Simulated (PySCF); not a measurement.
## Spinor energies of Ds⁶⁵⁺ (darmstadtium, charge +65)

Start: [Kr] 4d9; 4d3/2 filled at m_j = -1/2, +1/2, +3/2; 4d5/2 filled at m_j = -5/2, -3/2, -1/2, +1/2, +3/2, +5/2. Calculated with PySCF 2.14 in an even-tempered Gaussian basis (15 s from 12 bohr⁻², ratio 2.8; 14 p from 16 bohr⁻², ratio 2.8; 9 d from 16 bohr⁻², ratio 2.8; 3 f from 67 bohr⁻², ratio 3): generalised Hartree-Fock with the X2C-1e Hamiltonian and a Gaussian nucleus; one run each with spin-orbit coupling (SO) screened by Boettger's factors, then bare. This is a chosen level, not necessarily the ground level.

```
spinor shell  electrons  ε, screened SO (eV)  ε, bare SO (eV)  weight of nominal j (bare SO)  rms radius, bare SO (bohr)
       1s1/2          2            -186628.1        -186614.8                          1.000                      0.0112
       2s1/2          2             -40839.5         -40835.3                          1.000                      0.0460
       2p1/2          2             -39774.7         -39996.4                          1.000                      0.0374
       2p3/2          4             -30029.3         -29991.4                          1.000                      0.0499
       3s1/2          2             -13694.2         -13692.9                          1.000                       0.118
       3p1/2          2             -13201.7         -13254.1                          1.000                       0.110
       3p3/2          4             -10782.9         -10773.1                          1.000                       0.134
       3d3/2          4             -10063.2         -10090.9                          1.000                       0.114
       4s1/2          2              -6187.7          -6187.3                          1.000                       0.243
       4p1/2          2              -5954.5          -5971.7                          1.000                       0.239
       4p3/2          4              -5150.9          -5147.6                          1.000                       0.281
       4d3/2          3              -4827.8          -4837.2                          1.000                       0.262
       4d5/2          6              -4683.4          -4677.9                          1.000                       0.273
```

Where does 3d5/2 lie, and what is the 3d spin-orbit splitting (bare SO)?

At -9620.9 eV, 469.96 eV above 3d3/2.

```csv
quantity,screened SO,bare SO
E (hartree),-41528.17768,-41543.68630
M_J,3/2,3/2
⟨J²⟩,3.750,3.750
⟨L²⟩,6.574,6.604
⟨S²⟩,1.324,1.353
```

Each row is a mean over spinors that exchange with the open shell spreads, by up to 21.831 eV (4p1/2).

Breit and QED terms are absent; they matter most for the inner s and p1/2 levels.

Densities and radii are taken from the X2C orbitals without a picture-change correction, which distorts them close to the nucleus.

Of two timed runs behind this, the shorter took 9.8 s of wall time and the longer 13 s, on one thread of AMD EPYC 7R43. The hosts were shared with other jobs, which can slow a run. Work shared with other runs, such as the integrals, isn't counted.
